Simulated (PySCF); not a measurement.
A GIAO shielding run with PySCF 2.14.0 with density-fitted response routines (density fitting, non-relativistic, gas phase) on `InChI=1S/C5H15FSi3/c1-2-4-5(6)9(3-7)8-4/h4-5,9H,2-3,8H2,1,7H3/t4-,5+,9+/m0/s1`:

```
$ OMP_NUM_THREADS=1 python probes_run.py task.json out

{"job": {"kind": "nmr", "xc": "PBE0", "basis": "pcSseg-1"}, "charge": 0, "multiplicity": 1}
C     -3.263005    -0.338318    -1.013646
C     -1.984237    -0.918558    -0.425048
C     -1.242805     0.101129     0.430111
Si    -0.498970     1.647588    -0.458553
Si     1.253570     1.028473     0.945299
C      2.969588     0.539919     0.273785
Si     3.006544    -0.685722    -1.180448
C      0.018273    -0.466296     1.111310
F     -0.248600    -0.869219     2.415558
H     -3.763136    -1.068834    -1.645969
H     -3.037396     0.542245    -1.612682
H     -3.947829    -0.044357    -0.220858
H     -2.232127    -1.796563     0.179211
H     -1.328286    -1.249893    -1.235636
H     -1.915695     0.427402     1.229981
H     -1.325428     2.849850    -0.290234
H     -0.375061     1.434930    -1.907433
H      1.428130     1.676584     2.256602
H      3.477349     1.456279    -0.027573
H      3.562525     0.126212     1.090261
H      4.375484    -0.776970    -1.696835
H      2.583892    -2.015048    -0.736731
H      2.112773    -0.208243    -2.239405
H      0.362713    -1.372827     0.599956
```

Hardware: 1 thread of an Arm Neoverse N1, shared host. The job also computes population analyses, field gradients, ring-centre shieldings.

(1) How large is the calculation?

(2) How long does it take, and how much memory does it need?

Results:

(1) 96 electrons, 249 basis functions and 1361 auxiliary functions.

(2) 2.4 min of wall time, with 13 SCF cycles and 4 response iterations; peak memory 1.1 GiB. Times on a shared host scatter by some tens of per cent.
